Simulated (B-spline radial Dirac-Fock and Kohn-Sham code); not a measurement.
Form factor and incoherent scattering function of Cm⁴⁵⁺

System: Cm⁴⁵⁺, configuration 1s2 2s2 2p6 3s2 3p6 3d10 4s2 4p6 4d10 4f5.

The run's input, task.json:

```json
{"items": [{
  "Z": 96,
  "q": 45,
  "cfg": [[1, 0, 2], [2, 0, 2], [2, 1, 6], [3, 0, 2], [3, 1, 6], [3, 2, 10], [4, 0, 2], [4, 1, 6], [4, 2, 10], [4, 3, 5]],
  "A": 247,
  "rrms": 5.8153,
  "do": ["scatter"],
  "s": [0.0, 0.05, 0.1, 0.15, 0.2, 0.25, 0.3, 0.35, 0.4, 0.45, 0.5, 0.6, 0.7, 0.8, 0.9, 1.0, 1.1, 1.2, 1.4, 1.6, 1.8, 2.0, 2.5, 3.0, 3.5, 4.0, 5.0, 6.0],
  "pz": [0, 0.1, 0.2, 0.3, 0.4, 0.5, 0.6, 0.8, 1.0, 1.2, 1.4, 1.6, 1.8, 2.0, 2.5, 3.0, 4.0, 5.0, 7.0, 10.0, 15.0, 20.0, 30.0, 40.0, 60.0, 100.0],
  "hv_scatter": [2000, 5000, 8047.8, 10000, 30000, 50000, 200000, 1000000]
}]}
```

Launch: `python xray_run.py task.json out`

The computed values come from an atomic code on a B-spline grid: Dirac-Fock densities. f₀ is the Fourier transform of the spherical electron density, S the Waller-Hartree incoherent function, and s = sin θ/λ.

| s (Å⁻¹) | f₀ | S |
| --- | --- | --- |
| 0 | 51.000 | 0.000 |
| 0.05 | 50.949 | 0.039 |
| 0.1 | 50.796 | 0.154 |
| 0.15 | 50.542 | 0.345 |
| 0.2 | 50.190 | 0.608 |
| 0.25 | 49.742 | 0.941 |
| 0.3 | 49.204 | 1.339 |
| 0.35 | 48.578 | 1.797 |
| 0.4 | 47.872 | 2.311 |
| 0.45 | 47.090 | 2.873 |
| 0.5 | 46.240 | 3.479 |
| 0.6 | 44.360 | 4.797 |
| 0.7 | 42.290 | 6.214 |
| 0.8 | 40.092 | 7.688 |
| 0.9 | 37.823 | 9.179 |
| 1 | 35.539 | 10.659 |
| 1.1 | 33.290 | 12.107 |
| 1.2 | 31.118 | 13.509 |
| 1.4 | 27.132 | 16.152 |
| 1.6 | 23.748 | 18.584 |
| 1.8 | 21.008 | 20.828 |
| 2 | 18.861 | 22.908 |
| 2.5 | 15.368 | 27.452 |
| 3 | 13.182 | 31.080 |
| 3.5 | 11.328 | 33.906 |
| 4 | 9.606 | 36.137 |
| 5 | 6.937 | 39.483 |
| 6 | 5.471 | 41.920 |

f₀ starts at the number of electrons, 51, and has fallen to half at s ≈ 1.50 Å⁻¹. The sum of ⟨r²⟩ over the electrons is 2.782 bohr².
